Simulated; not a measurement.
Effect of the nuclear size on the rutherfordium ion Rf+, [Rn] 5f14 6d1 7s2. Calculated with a radial shooting solver on a logarithmic mesh with Libxc functionals: Dirac Kohn-Sham, BLYP, spin-unpolarised, spherical densities, finite nucleus; open shells fill j = l - 1/2 first; Fermi nuclear charge, rms radius 5.95 fm. The rms radius is varied about that value; shifts are against it.

rms radius (fm),total energy shift (eV),density at nucleus (e/bohr^3),1s1/2 shift (meV),2s1/2 shift (meV),6s1/2 shift (meV),6p1/2 shift (meV),7s1/2 shift (meV),6d3/2 shift (meV),7p1/2 (empty) shift (meV)
5.0364,-345,1.954e+07,-128000,-24700,-92.0,-3.18,-7.90,5.61,1.65
5.5484,-154,1.815e+07,-57100,-11000,-41.0,-1.43,-3.53,2.51,0.736
5.9532,0,1.719e+07,0.000,0.000,0.000,0.000,0.000,0.000,0.000
6.1913,91.9,1.669e+07,34000,6570,24.4,0.862,2.10,-1.49,-0.438
6.5842,245,1.592e+07,90900,17500,65.2,2.31,5.60,-3.99,-1.17

Slopes of the eigenvalues against <r^2> in GHz/fm^2, as finite differences over the two radii next to the reference (eigenvalue slopes, not the field-shift constants of lines): 1s1/2 2920000, 2s1/2 564000, 6s1/2 2100, 6p1/2 73.5, 7s1/2 180, 6d3/2 -128, 7p1/2 (empty) -37.6.

Cost: 5 timed runs behind this needed 0.24 s of wall time each, on one thread (processor not recorded).
